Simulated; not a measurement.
`[AlH2][CH2][SiH2]CCl` + H₂ → `[AlH2][CH2][SiH3]` + `CCl` at 600 K and 1 bar (hydrogenolysis of the Si–C bond).

Isolated molecules relaxed with PBE0-D4/def2-TZVP; ΔE leaves out vibrations. CCSD(T)/CBS is the MP2 limit (def2-TZVPP, def2-QZVPP) plus CCSD(T) − MP2 in def2-TZVPP, frozen cores. This one scheme is used for every species. Each species was taken in one conformer, which may not be the lowest.

| species | CCSD(T)/CBS energy (Eh) | H − E (kJ/mol) | S (J/(mol·K)) |
| --- | --- | --- | --- |
| `[AlH2][CH2][SiH2]CCl` | -1071.79074 | 301.8 | 517.8 |
| H₂ | -1.17544 | 43.9 | 150.8 |
| `[AlH2][CH2][SiH3]` | -573.34237 | 226.7 | 417.6 |
| `CCl` | -499.63220 | 125.0 | 268.9 |

H − E and S are ideal-gas, rigid-rotor, harmonic terms from PBE0-D4/def2-TZVP, for one conformer and one mirror image of each species. For small species the MP2-based limit differs from directly extrapolated CCSD(T) by up to some mEh (0.8 for H₂); such offsets cancel only in part. 1 Eh = 2625.50 kJ/mol, R = 8.31446 J/(mol·K).

**Question.** By hand: ΔE, ΔH, ΔS and ΔG.

**Answer.** ΔE = (-573.34237) + (-499.63220) − (-1071.79074) − (-1.17544) = -0.00839 Eh = -22.0 kJ/mol. Δ(H − E) = 226.7 + 125.0 − 301.8 − 43.9 = 6.0, so ΔH = -16.0 kJ/mol. ΔS = 417.6 + 268.9 − 517.8 − 150.8 = 17.9 J/(mol·K). ΔG = -16.0 − 600 × (17.9)/1000 = -26.7 kJ/mol.

**Question.** By hand: the equilibrium constant, and the temperature at which ΔG would vanish if ΔH and ΔS stayed fixed.

**Answer.** log₁₀ K = −ΔG/(RT ln 10) = 2.3. ΔH and −TΔS have one sign here, so there is no such temperature.

TΔS isn't small against ΔH here. A doubt of 5 kJ/mol in ΔE shifts log₁₀ K by 0.4 here. Other conformers and mirror images would add mixing entropy, several J/(mol·K) or more a flexible species. Modes under 60 cm⁻¹, often nearly free rotors, make the harmonic entropy too high. These are equilibria of isolated gas molecules and say nothing of rates. Largest T1 diagnostic: 0.010 (customary marks: 0.02 for closed shells, 0.045 for open ones).

Wall-clock times of runs on species here (2 to 13 atoms): PBE0-D4/def2-TZVPP single point (4 runs), 0.05 to 12 s each on 2 to 4 threads; CCSD(T)/def2-TZVPP single point (4 runs), 0.1 s to 9.6 min each on 2 to 4 threads; CCSD(T)/def2-QZVPP single point (2 runs), 0.15 to 28 s each on 2 threads; MP2/def2-QZVPP single point (2 runs), 12 to 83 s each on 2 to 4 threads. They ran on AMD EPYC 7571 or Intel Xeon 6975P-C (where recorded). Some hosts were shared, so the times are rough. The program was a development build.
